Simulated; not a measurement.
Rb4+, 33 electrons, occupied as [Ar] 3d9.75 4s2 4p3 4d0.25 (fractional occupations, a model configuration).

Calculated with a radial shooting solver on a logarithmic mesh with Libxc functionals: Dirac Kohn-Sham, PBE, spin-unpolarised, spherical densities, point nucleus; open shells are shared between the two j in proportion to 2j + 1.

Energy parts (eV):
| part | energy |
|---|---|
| total | -80973.217 |
| kinetic | 83287.905 |
| electron-nucleus | -193686.967 |
| Hartree | 32118.967 |
| exchange-correlation | -2693.123 |

Orbitals (lengths in bohr, moments of r in powers of bohr; <r^-3> diverges for s and p1/2; r(90%) holds 90 % of the orbital's charge):
| orbital | occ. | eigenvalue (eV) | <r^-3> | r(90%) |
|---|---|---|---|---|
| 1s1/2 | 2 | -15087.79 | - | 0.0721 |
| 2s1/2 | 2 | -2066.363 | - | 0.275 |
| 2p1/2 | 2 | -1879.737 | - | 0.249 |
| 2p3/2 | 4 | -1818.935 | 1566 | 0.255 |
| 3s1/2 | 2 | -354.9437 | - | 0.755 |
| 3p1/2 | 2 | -288.0302 | - | 0.775 |
| 3p3/2 | 4 | -278.8176 | 239.8 | 0.790 |
| 3d3/2 | 3.9 | -161.7926 | 32.27 | 0.839 |
| 3d5/2 | 5.85 | -160.2133 | 31.10 | 0.845 |
| 4s1/2 | 2 | -79.9666 | - | 1.96 |
| 4p1/2 | 1 | -62.5967 | - | 2.18 |
| 4p3/2 | 2 | -61.3823 | 31.84 | 2.21 |
| 4d3/2 | 0.1 | -36.1384 | 2.872 | 2.93 |
| 4d5/2 | 0.15 | -36.0001 | 2.782 | 2.94 |

The highest occupied level is 4d5/2 at -36.000 eV. Summed over all electrons, <r^2> = 18.80 bohr^2, which gives a Langevin (diamagnetic) susceptibility term of -14.9 x 10^-6 cm^3/mol. The density falls to 0.001 e/bohr^3 at r = 3.10 bohr.

Cost: the calculation behind this took 0.16 s of wall time on one thread (processor not recorded).
